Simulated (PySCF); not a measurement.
Compound: C₄H₉NO₂.
Atom-mapped SMILES: `[CH3:1][C:2]([CH3:3])([CH3:4])[N+:5](=[O:6])[O-:7]` (hydrogens: H8, H9, H10 on C1; H11, H12, H13 on C3; H14, H15, H16 on C4)

The same species was optimised twice, with GFN2-xTB and with PBE0-D3(BJ)/def2-SVP (PySCF), and the same property calculations (PySCF, gas phase) were run on both structures.

| coordinate | GFN2-xTB | PBE0-D3(BJ)/def2-SVP | change |
| --- | --- | --- | --- |
| C2–N5 (Å) | 1.500 | 1.537 | +0.037 |
| C2–C4 (Å) | 1.519 | 1.516 | -0.003 |
| C2–C3 (Å) | 1.527 | 1.524 | -0.003 |
| C1–C2 (Å) | 1.527 | 1.524 | -0.003 |
| N5=O6 (Å) | 1.205 | 1.207 | +0.002 |
| N5–O7 (Å) | 1.208 | 1.209 | +0.001 |
| C1–C2–C3 (°) | 111.0 | 111.5 | +0.5 |
| C4–C2–N5 (°) | 109.2 | 108.8 | -0.4 |
| C3–C2–N5 (°) | 106.4 | 106.1 | -0.3 |
| O6–N5–O7 (°) | 125.0 | 125.3 | +0.3 |
| C2–N5–O7 (°) | 116.6 | 116.3 | -0.3 |
| C1–C2–C4 (°) | 111.9 | 112.0 | +0.1 |
| C1–C2–N5 (°) | 106.2 | 106.0 | -0.2 |
| C3–C2–C4 (°) | 111.9 | 112.0 | +0.1 |
| C1–C2–N5–O6 (°) | 120 | 120 | 0 |

Rotational constants: A = 3416, B = 2585, C = 2173 MHz (GFN2-xTB) against A = 3408, B = 2537, C = 2141 MHz (PBE0-D3(BJ)/def2-SVP). Point groups within 0.08 Å: Cs and Cs.

On the GFN2-xTB structure: HOMO (eV) -8.43 [PBE0/pcSseg-1]; LUMO (eV) -1.54 [PBE0/pcSseg-1]; dipole (D) 3.77 [PBE0/pcSseg-1]; GIAO shielding of C1/C3/C4 (mean) (ppm) 156.7 [PBE0/pcSseg-1]; GIAO shielding of C2 (ppm) 107.9 [PBE0/pcSseg-1]; GIAO shielding of N5 (ppm) -162.9 [PBE0/pcSseg-1]; GIAO shielding of O6/O7 (mean) (ppm) -315.0 [PBE0/pcSseg-1].

Task: What do these properties become on the PBE0-D3(BJ)/def2-SVP structure?

Result: 
| property | level | on GFN2-xTB | on PBE0-D3(BJ)/def2-SVP | change |
| --- | --- | --- | --- | --- |
| HOMO (eV) | PBE0/pcSseg-1 | -8.43 | -8.45 | -0.02 |
| LUMO (eV) | PBE0/pcSseg-1 | -1.54 | -1.51 | +0.03 |
| dipole (D) | PBE0/pcSseg-1 | 3.77 | 3.79 | +0.02 |
| energy, GFN2-xTB geometry as zero (kcal/mol) | PBE0/pcSseg-1 | 0.0 | -0.6 | -0.6 |
| GIAO shielding of C1/C3/C4 (mean) (ppm) | PBE0/pcSseg-1 | 156.7 | 155.1 | -1.6 |
| GIAO shielding of C2 (ppm) | PBE0/pcSseg-1 | 107.9 | 101.8 | -6.1 |
| GIAO shielding of N5 (ppm) | PBE0/pcSseg-1 | -162.9 | -167.1 | -4.2 |
| GIAO shielding of O6/O7 (mean) (ppm) | PBE0/pcSseg-1 | -315.0 | -317.0 | -2.0 |

The heavy atoms differ by 0.015 Å rms after alignment. Among bonds between heavy atoms C2–N5 changes most (+0.037 Å). Changes are differences of the printed values. Neither structure is proved a minimum here.

Shape of the structure used: `[CH3:1][C:2]([CH3:3])([CH3:4])[N+:5](=[O:6])[O-:7]`: C1–C2–N5–O6 120°.

Wall-clock times with 16 atoms in the input: PBE0/pcSseg-1 NMR shielding (2 runs), 18 to 26 s each; PBE0-D3(BJ)/def2-SVP geometry optimisation, 37 s. They ran on one thread of Intel Xeon 6975P-C (where recorded). Each time covers all that its run computed. Some hosts were shared, so the times are rough.
